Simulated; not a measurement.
CCuS₂ (charge +1), singlet: a pair in one relaxed arrangement.

Input (in.yaml):

```yaml
crystal:
  periodic: [false, false, false]
  atoms:
    - {symbol: Cu, position_ang: [-0.240774, 0.214663, -2.160895]}
    - {symbol: S, position_ang: [1.023639, -0.915523, 1.602327]}
    - {symbol: C, position_ang: [0.115155, -0.102792, 0.698800]}
    - {symbol: S, position_ang: [-0.898019, 0.803653, -0.140233]}
basis:
  gaussian: {orbitals: "def2-QZVPPD.json"}
total_charge: 1
correlation: {method: mp2, frozen_orbitals: {C: 1, Cu: 9, S: 5}}
```

The basis file named in the input lies beside it (Basis Set Exchange, JSON).

Launched with

```bash
dft run in.yaml --threads 4 --pin off --events-out ev --progress --plain --max-ram 9574MiB
```

What the program printed:

```
Functional definition: HF
  name "HF"
  cite "Fock, Z. Phys. 61, 126 (1930) doi:10.1007/BF01340294"
  parent pbe
  exchange = exact_x
  correlation = 0
2032 factors; integrals over basis functions are off by at most 9.7e-4 eV
mean field evaluation 1: about -67248.0864 eV, gradient 1.1e2 eV
mean field evaluation 2: about -67248.2614 eV, gradient 1.1e2 eV
mean field evaluation 4: about -67259.1611 eV, gradient 7.2e0 eV
mean field evaluation 8: about -67259.3953 eV, gradient 1.5e0 eV
mean field evaluation 16: about -67259.4085 eV, gradient 1.9e-6 eV
mean field -67259.40847629 eV, -2471.7376714393 hartree, gradient 1.9e-6 eV, S^2 0.000000; 0 other end points of the search recorded, 0 dependent functions left out
20 core orbitals not correlated: weight in the atoms' cores, before any rotation towards them, 1.000 or more for the frozen orbitals, at most 0.000 for the correlated occupied ones
reference -67259.40847629 eV, -2471.7376714393 hartree; 13, 13 occupied and 288, 288 virtual orbitals, 2032 factors
second order -28.22743429 eV of doubles, -0.00000000 eV of singles
Total energy: -67287.63591059 eV, -2472.7750105164 hartree
```

The lines “mean field evaluation” count trial sets of orbitals through the whole run, from several starts and some on an approximate energy, so they need not fall steadily or lie above the final value.

Time: 9 s of wall clock on 4 CPU threads of an Arm Neoverse V2; the host was shared. Peak host memory: 1.3 GiB.
